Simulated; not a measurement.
`FC[SiH2][ZnH]` + `OC(F)F` → `FC(F)[O][ZnH]` + `FC[SiH3]` at 400 K and 1 bar (cleavage of the Zn–Si bond).

Isolated molecules relaxed with PBE0-D4/def2-TZVP; ΔE leaves out vibrations. CCSD(T)/CBS is the MP2 limit (def2-TZVPP, def2-QZVPP) plus CCSD(T) − MP2 in def2-TZVPP, frozen cores. Scalar relativity is left out up to krypton. One conformer a species, not always the lowest.

| species | CCSD(T)/CBS energy (Eh) | H − E (kJ/mol) | S (J/(mol·K)) |
| --- | --- | --- | --- |
| `FC[SiH2][ZnH]` | -2208.27836 | 170.1 | 381.0 |
| `OC(F)F` | -314.01610 | 117.8 | 293.0 |
| `FC(F)[O][ZnH]` | -2092.41029 | 114.2 | 369.3 |
| `FC[SiH3]` | -429.90570 | 165.5 | 311.5 |

H − E and S are ideal-gas, rigid-rotor, harmonic terms from PBE0-D4/def2-TZVP, for one conformer and one mirror image of each species. 1 Eh = 2625.50 kJ/mol, R = 8.31446 J/(mol·K).

**Question.** By hand: ΔE, ΔH, ΔS and ΔG.

**Answer.** ΔE = (-2092.41029) + (-429.90570) − (-2208.27836) − (-314.01610) = -0.02153 Eh = -56.5 kJ/mol. Δ(H − E) = 114.2 + 165.5 − 170.1 − 117.8 = -8.2, so ΔH = -64.7 kJ/mol. ΔS = 369.3 + 311.5 − 381.0 − 293.0 = 6.8 J/(mol·K). ΔG = -64.7 − 400 × (6.8)/1000 = -67.4 kJ/mol.

**Question.** By hand: the equilibrium constant, and the temperature at which ΔG would vanish if ΔH and ΔS stayed fixed.

**Answer.** log₁₀ K = −ΔG/(RT ln 10) = 8.8. ΔH and −TΔS have one sign here, so there is no such temperature.

The number of gas molecules stays the same, so ΔS is small and ΔH decides. A doubt of 5 kJ/mol in ΔE shifts log₁₀ K by 0.7 here. Other conformers and mirror images would add mixing entropy, several J/(mol·K) or more a flexible species. Modes under 60 cm⁻¹, often nearly free rotors, make the harmonic entropy too high. These are equilibria of isolated gas molecules and say nothing of rates. Largest T1 diagnostic: 0.015 (customary marks: 0.02 for closed shells, 0.045 for open ones).

ΔS is within the doubt of such terms, so its sign, and with it that verdict, could turn.

Wall-clock times of runs on species here (6 to 9 atoms): PBE0-D4/def2-TZVPP single point (4 runs), 1.4 to 4.7 s each on 2 to 4 threads; MP2/def2-QZVPP single point (2 runs), 7.5 to 10 s each on 2 threads; PBE0-D4/def2-TZVP relaxation (4 runs), 12 to 49 s each on 2 to 4 threads; CCSD(T)/def2-TZVPP single point (2 runs), 18 to 23 s each on 2 threads; PBE0-D4/def2-TZVP vibrational analysis (4 runs), 39 s to 2.5 min each on 2 to 4 threads. They ran on Arm Neoverse N1 or Arm Neoverse V2 (where recorded). Some hosts were shared, so the times are rough. The program was a development build.
